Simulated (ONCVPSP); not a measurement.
**uranium (U): ONCV pseudisation with PBE, scalar-relativistic reference atom.**

- Element: U
- Generator: ONCVPSP 4.0.1
- Type: optimised norm-conserving Vanderbilt (ONCV)
- Functional: PBE
- Relativity: scalar-relativistic
- Frozen core: [Xe] 4f14 5d10
- Valence charge: 14
- Reference configuration: 5f3 6s2 6p6 6d1 7s1 (charge +1)
- Partial waves: 6s+7s: rc 2.05 bohr, ncon 4, nbas 7, qcut 5.1 1/bohr, 2 projectors; 6p: rc 3.02 bohr, ncon 4, nbas 8, qcut 6.9 1/bohr, 2 projectors, debl 3.1 Ha; 6d: rc 4.00 bohr, ncon 4, nbas 9, qcut 3.4 1/bohr, 2 projectors, debl 2.2 Ha; 5f: rc 2.00 bohr, ncon 3, nbas 7, qcut 7.9 1/bohr, 1 projector
- Local potential: polynomial inside 1.60 bohr (lpopt 3, dvloc0 4 Ha)
- Core correction: Teter function, fcfact 3.75, rcfact 1.6

In the p channel the program set the typed energies aside and used -1.077, 0.050 Ha.

- Cutoffs needed: 26 Ha and 29 Ha (the cutoffs (Ha) at which the residual kinetic energy of the hardest occupied pseudo-wave falls to 1 and 0.1 mHa per electron)
- Ghost test: no bound ghost flagged; GHOST(+) flagged for d at 16.6 eV, s at 159.0 eV
- Largest excitation error: -17 meV (all-electron minus pseudo) for 5f3 6s2 6p6 6d0 7s0, out of 4 test configurations
- rms error of d²Exc/dni dnj: 5.06 mHa without and 1.76 mHa with the model core

Cost: the ONCVPSP run behind this needed 12 s of wall time on one thread (processor not recorded).
